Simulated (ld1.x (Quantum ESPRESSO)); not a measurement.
# PBEsol RRKJ dataset for francium (Fr), fully relativistic all-electron reference.

- Element: Fr (Z = 87)
- Generator: ld1.x (Quantum ESPRESSO) 7.5
- Type: norm-conserving RRKJ (Kleinman–Bylander form)
- Functional: PBEsol
- Relativity: fully relativistic
- Frozen core: [Xe] 4f14 5d10
- Valence charge: 9
- Reference configuration: 6s2 6p6 6d0 7s0 7p0 (charge +1)
- Partial waves: 6s (bound): rc 2.95 bohr; 6d (bound, empty): rc 4.00 bohr; 6p (bound): rc 3.20 bohr
- Local potential: the p channel
- Core correction: Bessel-smoothed model core inside 1.85 bohr
- rho0: 0.001

Open shells are filled in proportion to 2j + 1 (rel_dist='average').

Results:

* Configuration tests: 2 of 7 tests not solved or not reliable; not counted: 6s2 6p6 6d0 7s0 7p1 (solver errors, printed error -354 eV); 6s1 6p6 6d0 7s1 7p0 (solver errors, printed error -2.2 eV)

A Bessel basis up to 400 Ry misses an occupied level by 0.11 Ry, so cutoffs and ghosts were not judged. The potential misses its own reference levels by up to 3.3 eV, so it is not fit for use.

Generation and tests took about 6.5 s on one core of a shared server CPU.
